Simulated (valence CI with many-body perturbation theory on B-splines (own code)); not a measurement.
# Bh102+: electric-dipole lines

Level of theory: valence CI with perturbative core correlation (CI+MBPT): three valence electrons over a frozen Dirac-Fock core [He], radial functions for each j: 11 s, 11 p, 9 d, 7 f, 5 g, 2 h, 1 i, with the one-electron correlation potential Σ1, the two-electron term Σ2, the three-electron term Σ3, Breit, model QED; selected CI, second order for the rest (own B-spline code, finite nucleus).

The last digits are not significant, and no measured levels were compared; by estimate large intervals hold to a few tenths of a per cent, small ones and those within an open d or f shell to about a per cent.

Lines 101 to 150 of 269 in falling wavelength, among levels below 2818.1 Ry, chosen from the strongest by gf and those to the six lowest levels. Wavelengths and rates use the calculated energies. Electric multipoles are in the length gauge, E1 and E2 with the static RPA response of the core. Weak lines are less certain than strong ones. Lines between different terms over intervals too small for the method are left out, as are lines whose strength nearly cancels. The highest levels of a list are the least certain.

Levels are named by their leading jj configuration (3d3/2^4 stands for four electrons in 3d with j = 3/2), which in mixed levels can hold well under half, so a name can repeat and another be missing. Letters in brackets count levels of one name in rising energy.

```
λ vac (Å)                          Upper                       Lower   A (s⁻¹)  S (a.u.) with core polarisation  S without
    1.358          (2p1/2^2 4p1/2) J=1/2          (2p1/2^2 3s) J=1/2  5.38e+14                         1.33e-03   1.33e-03
    1.354     (2s 2p1/2 4p1/2) J=1/2 [a]     (2s 2p1/2 3s) J=1/2 [a]  4.78e+14                         1.17e-03   1.17e-03
    1.353         (2s 2p1/2 4p1/2) J=3/2         (2s 2p1/2 3s) J=3/2  3.18e+14                         1.55e-03   1.55e-03
    1.351             (2s^2 4p1/2) J=1/2             (2s^2 3s) J=1/2  5.95e+14                         1.45e-03   1.45e-03
    1.349     (2s 2p1/2 4p1/2) J=1/2 [b]         (2s 2p1/2 3s) J=3/2  4.58e+14                         1.11e-03   1.11e-03
    1.344     (2s 2p1/2 2p3/2) J=3/2 [a]          (2s^2 2p1/2) J=1/2  6.01e+12                         2.88e-05   2.88e-05
    1.340             (2s 2p3/2^2) J=5/2          (2s^2 2p3/2) J=3/2  1.66e+14                         1.18e-03   1.19e-03
    1.333          (2p1/2 2p3/2^2) J=3/2      (2s 2p1/2 2p3/2) J=1/2  4.26e+14                         1.99e-03   2.00e-03
    1.333          (2p1/2 2p3/2^2) J=3/2  (2s 2p1/2 2p3/2) J=3/2 [b]  5.28e+13                         2.47e-04   2.47e-04
    1.331          (2p1/2 2p3/2^2) J=5/2  (2s 2p1/2 2p3/2) J=3/2 [b]  5.26e+14                         3.67e-03   3.68e-03
    1.326     (2p1/2 2p3/2 3s) J=3/2 [b]     (2s 2p1/2 3s) J=1/2 [b]  3.68e+14                         1.69e-03   1.70e-03
    1.325                (2p3/2^3) J=3/2          (2s 2p3/2^2) J=3/2  1.05e+15                         4.81e-03   4.81e-03
    1.324                (2p3/2^3) J=3/2          (2s 2p3/2^2) J=1/2  2.55e+14                         1.17e-03   1.17e-03
    1.322  (2p1/2 2p3/2 3p1/2) J=3/2 [a]      (2s 2p1/2 3p1/2) J=3/2  2.30e+14                         1.05e-03   1.05e-03
    1.322      (2p1/2 2p3/2 3p1/2) J=5/2      (2s 2p1/2 3p1/2) J=3/2  5.27e+14                         3.60e-03   3.61e-03
    1.321  (2p1/2 2p3/2 3p1/2) J=3/2 [b]  (2s 2p1/2 3p1/2) J=1/2 [b]  5.14e+14                         2.34e-03   2.34e-03
    1.319      (2p1/2 2p3/2 3p1/2) J=1/2  (2s 2p1/2 3p1/2) J=1/2 [a]  4.55e+14                         1.03e-03   1.03e-03
    1.318     (2s 2p1/2 2p3/2) J=3/2 [b]          (2s^2 2p1/2) J=1/2  6.94e+14                         3.14e-03   3.14e-03
    1.318  (2p1/2 2p3/2 3p1/2) J=3/2 [a]  (2s 2p1/2 3p1/2) J=1/2 [a]  2.95e+14                         1.33e-03   1.33e-03
    1.318          (2p1/2^2 2p3/2) J=3/2          (2s 2p1/2^2) J=1/2  5.20e+14                         2.35e-03   2.35e-03
    1.318         (2p1/2 2p3/2 3s) J=5/2         (2s 2p1/2 3s) J=3/2  5.14e+14                         3.48e-03   3.48e-03
    1.318         (2s 2p1/2 2p3/2) J=1/2          (2s^2 2p1/2) J=1/2  7.19e+14                         1.62e-03   1.62e-03
    1.317         (2s 2p3/2 3p1/2) J=1/2          (2s^2 3p1/2) J=1/2  6.78e+14                         1.53e-03   1.53e-03
    1.317     (2s 2p3/2 3p1/2) J=3/2 [b]          (2s^2 3p1/2) J=1/2  6.98e+14                         3.15e-03   3.15e-03
    1.317            (2s 2p3/2 3s) J=1/2             (2s^2 3s) J=1/2  6.14e+14                         1.38e-03   1.39e-03
    1.316          (2p1/2 2p3/2^2) J=1/2      (2s 2p1/2 2p3/2) J=1/2  3.55e+14                         8.00e-04   8.00e-04
    1.315          (2p1/2 2p3/2^2) J=1/2  (2s 2p1/2 2p3/2) J=3/2 [b]  7.22e+14                         1.62e-03   1.62e-03
    1.315     (2p1/2 2p3/2 3s) J=3/2 [a]     (2s 2p1/2 3s) J=1/2 [a]  4.28e+14                         1.92e-03   1.92e-03
    1.314        (2s 2p3/2 3s) J=3/2 [b]             (2s^2 3s) J=1/2  6.61e+14                         2.96e-03   2.96e-03
    1.313          (2p1/2 2p3/2^2) J=3/2      (2s 2p1/2 2p3/2) J=5/2  5.52e+13                         2.47e-04   2.47e-04
    1.313             (2s 2p3/2^2) J=1/2          (2s^2 2p3/2) J=3/2  5.44e+14                         1.22e-03   1.22e-03
    1.312             (2s 2p3/2^2) J=3/2          (2s^2 2p3/2) J=3/2  1.06e+15                         4.74e-03   4.74e-03
    1.311          (2p1/2 2p3/2^2) J=5/2      (2s 2p1/2 2p3/2) J=5/2  4.98e+14                         3.32e-03   3.33e-03
    1.308          (2p1/2 2p3/2^2) J=3/2  (2s 2p1/2 2p3/2) J=3/2 [a]  5.21e+14                         2.30e-03   2.30e-03
    1.306          (2p1/2 2p3/2^2) J=5/2  (2s 2p1/2 2p3/2) J=3/2 [a]  1.33e+13                         8.76e-05   8.77e-05
    1.298                (2p3/2^3) J=3/2          (2s 2p3/2^2) J=5/2  2.79e+14                         1.20e-03   1.20e-03
    1.291          (2p1/2 2p3/2^2) J=1/2  (2s 2p1/2 2p3/2) J=3/2 [a]  7.05e+12                         1.50e-05   1.50e-05
    1.232     (2s 2p1/2 4d3/2) J=3/2 [b]  (2s 2p1/2 3p1/2) J=1/2 [b]  2.57e+14                         9.48e-04   9.48e-04
    1.232         (2s 2p1/2 4d3/2) J=1/2  (2s 2p1/2 3p1/2) J=1/2 [b]  3.72e+14                         6.87e-04   6.87e-04
    1.223          (2p1/2^2 4d3/2) J=3/2       (2p1/2^2 3p1/2) J=1/2  4.81e+14                         1.74e-03   1.74e-03
    1.223             (2s^2 4d3/2) J=3/2          (2s^2 3p1/2) J=1/2  4.59e+14                         1.66e-03   1.66e-03
    1.221     (2s 2p1/2 4d3/2) J=3/2 [a]  (2s 2p1/2 3p1/2) J=1/2 [a]  4.40e+14                         1.58e-03   1.58e-03
    1.220         (2s 2p1/2 4d3/2) J=5/2      (2s 2p1/2 3p1/2) J=3/2  4.74e+14                         2.55e-03   2.55e-03
    1.219     (2s 2p1/2 4d3/2) J=3/2 [b]      (2s 2p1/2 3p1/2) J=3/2  2.08e+14                         7.43e-04   7.43e-04
   0.6945             (2s^2 3p1/2) J=1/2  (2s 2p1/2 2p3/2) J=3/2 [b]  2.74e+13                         9.07e-06   9.07e-06
   0.6879        (2s 2p1/2 3s) J=1/2 [a]  (2s 2p1/2 2p3/2) J=3/2 [b]  1.12e+14                         3.59e-05   3.59e-05
   0.6867            (2s 2p1/2 3s) J=3/2  (2s 2p1/2 2p3/2) J=3/2 [b]  2.75e+14                         1.76e-04   1.76e-04
   0.6850             (2p1/2^2 3s) J=1/2       (2p1/2^2 2p3/2) J=3/2  1.74e+15                         5.53e-04   5.52e-04
   0.6840        (2s 2p1/2 3s) J=1/2 [b]  (2s 2p1/2 2p3/2) J=3/2 [b]  1.03e+15                         3.26e-04   3.25e-04
   0.6832         (2p1/2 2p3/2 3s) J=5/2       (2p1/2 2p3/2^2) J=5/2  8.24e+14                         7.78e-04   7.78e-04
```

Time and hardware: the run behind this took 2 min (wall time) on one thread of Arm Neoverse V1. The host was shared with other jobs, which can slow a run.
